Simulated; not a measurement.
A structure relaxed at PBE0-D4/def2-SVP, charge 0, singlet:

```xyz
10

Al    0.189    0.219    0.546
C    -0.285   -1.666    0.442
H     0.406   -2.201   -0.231
H    -1.296   -1.795    0.018
H    -0.257   -2.168    1.421
C     0.112    1.462   -0.951
H    -0.933    1.609   -1.275
H     0.656    1.063   -1.824
H     0.530    2.450   -0.707
Br    0.878    1.029    2.560
```

(1) Give its formula, name or SMILES and point group.

(2) Summarise the bond lengths by kind (pairs closer than 1.2 times the sum of covalent radii, bridged metal pairs left out).

Results:

(1) AlMe2Br (C2H6AlBr). Point group C2 (tolerance 0.1 Å).

(2) 2 × Al–C 1.95 Å; 1 × Al–Br 2.28 Å; 6 × C–H 1.10 Å.

Timing: the PBE0-D4/def2-SVP relaxation behind this (10 atoms in its input) took 8.5 s (wall time) on 4 threads of Intel Xeon Platinum 8488C. The host was shared, so the time is rough. The program was a development build.
